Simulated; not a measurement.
`C[Si]1([SiH2]F)[AlH][GaH]1` → Al• + C• + F• + Ga• + 7 H• + 2 Si•  (atomization)

Gas-phase electronic energies from the program, PBE0-D4/def2-TZVP geometries. CCSD(T)/CBS is the MP2 limit (def2-TZVPP, def2-QZVPP) plus CCSD(T) − MP2 in def2-TZVPP, frozen cores. This one scheme is used for every species, atoms too. DFT in def2-TZVPP. HSE06 is defined as in plane-wave codes. Open shells (•) are unrestricted, without spin–orbit coupling. Spin–orbit coupling would lower the free atoms: a little for Al, C, F, Si; clearly for Ga. Bonds to Ga are less sure, by a few kJ/mol each and by 10 to 20 or more in all where they break to atoms, as the def2 sets lack core-valence functions. Scalar relativity is left out up to krypton. Each species was taken in one conformer, which may not be the lowest. Close contacts that the SMILES don't draw, and that count in the energies: H···Al 1.92 Å in `C[Si]1([SiH2]F)[AlH][GaH]1`.

```
             level  ΔE (kcal/mol)  difference from CCSD(T)/CBS
            PBE-D4          968.9                          4.6
            B97M-V          978.7                         14.4
           PBE0-D4          959.3                         -5.0
        r2SCAN0-D4          958.1                         -6.2
          HSE06-D4          959.8                         -4.5
          BHLYP-D4          932.5                        -31.8
          PBE-QIDH          957.5                         -6.8
               PBE          959.6                         -4.7
           r2SCAN0          955.3                         -9.0
             HSE06          952.1                        -12.2
       HF/def2-SVP          692.8                       -271.5
     HF/def2-TZVPP          698.4                       -265.9
SCS-MP2/def2-TZVPP          941.4                        -22.9
   CCSD/def2-TZVPP          922.2                        -42.1
      HF/CBS(def2)          699.9                       -264.4
     MP2/CBS(def2)          973.9                          9.6
       CCSD(T)/CBS          964.3                            0
```

Largest T1 diagnostic among the species: 0.018.

Leaving LDA and LC-ωPBE aside and taking each functional with its dispersion term where it has one, the values spread over 46.2 kcal/mol, from BHLYP-D4 to B97M-V. LDA lies +130.6 kcal/mol from PBE without D4, its usual overbinding. At CCSD(T), def2-SVP lies −72.2 kcal/mol from the extrapolated value and def2-TZVPP −25.3 kcal/mol: correlation converges slowly with the basis, and small sets miss more of it in the bonded molecule than in its fragments.

For atomizations the MP2-based limit and the directly extrapolated one differ by several kJ/mol either way, and by 10 to 25 for some Ge, Se and Sn compounds, so smaller differences from it don't rank the levels.

Wall times of runs on species here (13 atoms): CCSD(T)/def2-SVP single point, 2 s; r2SCAN0-D4/def2-TZVPP single point, 2.6 s; B97M-V/def2-TZVPP single point, 3.7 s; LC-wPBE/def2-TZVPP single point, 3.8 s; MP2/def2-QZVPP single point, 7.5 s; PBE0-D4/def2-TZVP vibrational analysis, 1.7 min. They ran on one NVIDIA H100 GPU, with 2 threads of AMD EPYC 7R13. The hosts and some GPUs were shared, so the times are rough. The program was a development build.
